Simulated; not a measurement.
Harmonic frequencies (cm⁻¹) at PBE0-D4/def2-TZVP from the program: 175, 223, 336, 430, 492, 584, 630, 728, 757, 1172, 1230, 1368, 1951, 1967, 3111.

(1) Which molecule is it?
A. `F[CH2][AlH][F]`
B. `S=C=CBBr`
C. `F[CH](F)[AlH2]`
D. `[CH3][Al]([F])[F]`

Answers

(1) C.

Wall times of runs on species here: PBE0-D4/def2-TZVP vibrational analysis (4 runs), 55 s to 1.7 min each. They ran on 2 to 4 threads of AMD EPYC 7B13 or Arm Neoverse V1 (where recorded). Some shared hosts; development build.
